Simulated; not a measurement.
Species: Pa2+. Configuration: [Rn] 5f2 6d1. Method: scalar-relativistic Kohn-Sham, Wu-Cohen GGA, spin-unpolarised, spherical densities, finite nucleus; Fermi nuclear charge, rms radius 5.6995 fm; computed with a radial shooting solver on a logarithmic mesh with Libxc functionals.

Unscreened Slater integrals over Kohn-Sham orbitals (hartree).

| integral | value |
|---|---|
| F0(6d,6d) | 0.32421 |
| F2(6d,6d) | 0.17332 |
| F4(6d,6d) | 0.11586 |
| F0(6d,5f) | 0.38946 |
| F2(6d,5f) | 0.14363 |
| F4(6d,5f) | 0.080863 |
| G1(6d,5f) | 0.10215 |
| G3(6d,5f) | 0.073085 |
| G5(6d,5f) | 0.054127 |
| F0(6d,6p) | 0.37770 |
| F2(6d,6p) | 0.17843 |
| G1(6d,6p) | 0.19066 |
| G3(6d,6p) | 0.12010 |
| F0(6d,6s) | 0.39353 |
| G2(6d,6s) | 0.092054 |
| F0(5f,5f) | 0.59626 |
| F2(5f,5f) | 0.28980 |
| F4(5f,5f) | 0.18629 |
| F6(5f,5f) | 0.13564 |
| F0(5f,6p) | 0.52400 |
| F2(5f,6p) | 0.24659 |
| G2(5f,6p) | 0.18519 |
| G4(5f,6p) | 0.13298 |
| F0(5f,6s) | 0.59199 |
| G3(5f,6s) | 0.20175 |
| F0(6p,6p) | 0.48687 |
| F2(6p,6p) | 0.26668 |
| F0(6p,6s) | 0.53077 |
| G1(6p,6s) | 0.33199 |
| F0(6s,6s) | 0.59565 |

Derived for the open shells (J is the average intra-shell exchange parameter used in DFT+U). 5f: F4/F2 = 0.643, F6/F2 = 0.468, J = (286 F2 + 195 F4 + 250 F6)/6435 = 0.02379 hartree. 6d: Racah B = F2/49 - 5 F4/441 = 0.002224 hartree, C = 35 F4/441 = 0.009195 hartree, C/B = 4.14, F4/F2 = 0.668, J = (F2 + F4)/14 = 0.02066 hartree.

Time and hardware: the run behind this needed 0.18 s of wall time on one thread (processor not recorded).
